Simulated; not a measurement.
`CC[SiH](F)I` + `NCN` → `CCNCN` + `F[SiH2]I`  (substitution at a C–Si bond)

Gas-phase electronic energies from the program, PBE0-D4/def2-TZVP geometries. CBS: MP2 limit from def2 TZ/QZ plus the TZ coupled-cluster correction, frozen cores. Functionals use def2-TZVPP. B3LYP here is the variant with VWN-RPA as its local correlation; programs differ in this. Elements past krypton have def2 core potentials. For I outer-core shells are correlated without core-valence functions, which leaves a few kJ/mol of doubt a bond. One conformer a species, not always the lowest.

| level | ΔE (kJ/mol) | difference from CCSD(T)/CBS |
| --- | --- | --- |
| PBE-D4 | 75.3 | 0.5 |
| r2SCAN-D4 | 75.6 | 0.8 |
| PBE0-D4 | 75.3 | 0.5 |
| B3LYP-D4 | 73.3 | -1.5 |
| ωB97X-V | 71.1 | -3.7 |
| ωB97M-V | 75.8 | 1.0 |
| B2PLYP | 71.6 | -3.2 |
| PBE | 73.2 | -1.6 |
| r2SCAN | 75.3 | 0.5 |
| PBE0 | 73.2 | -1.6 |
| B3LYP | 69.4 | -5.4 |
| HF/def2-TZVPP | 62.8 | -12.0 |
| MP2/def2-TZVPP | 76.1 | 1.3 |
| SCS-MP2/def2-TZVPP | 70.8 | -4.0 |
| CCSD/def2-TZVPP | 70.9 | -3.9 |
| CCSD(T)/def2-TZVPP | 71.8 | -3.0 |
| HF/def2-QZVPP | 62.3 | -12.5 |
| MP2/def2-QZVPP | 77.6 | 2.8 |
| SCS-MP2/def2-QZVPP | 72.4 | -2.4 |
| HF/CBS(def2) | 62.2 | -12.6 |
| MP2/CBS(def2) | 79.0 | 4.2 |
| CCSD/CBS(def2) | 73.8 | -1.0 |
| CCSD(T)/CBS | 74.8 | 0 |

Largest T1 diagnostic among the species: 0.009.

In def2-TZVPP, CCSD(T) changes the Hartree–Fock value by +9.0 kJ/mol (the triples alone add +0.9 kJ/mol) and MP2 changes it by +13.3 kJ/mol. The D4 term adds +3.9 kJ/mol with B3LYP and +2.1 kJ/mol with PBE0; it sums over pairs of atoms, weighted by their polarisabilities, and B3LYP, whose exchange is more repulsive, gets the larger term.

CCSD(T)/CBS has its own doubt, a few kJ/mol and more with outer-core shells, so smaller differences from it don't rank the levels.

Wall times of runs on species here (5 to 15 atoms): PBE-D4/def2-TZVPP single point (4 runs), 1.1 to 4.1 s each on 2 to 4 threads; r2SCAN-D4/def2-TZVPP single point (4 runs), 2.4 to 7.5 s each on 2 to 4 threads; wB97M-V/def2-TZVPP single point (4 runs), 4.7 to 19 s each on 2 to 4 threads; PBE0-D4/def2-TZVP vibrational analysis (2 runs), 22 to 65 s each on 2 threads. They ran on various AMD EPYC and Arm Neoverse processors (where recorded). Some hosts were shared with other jobs. The program was a development build.
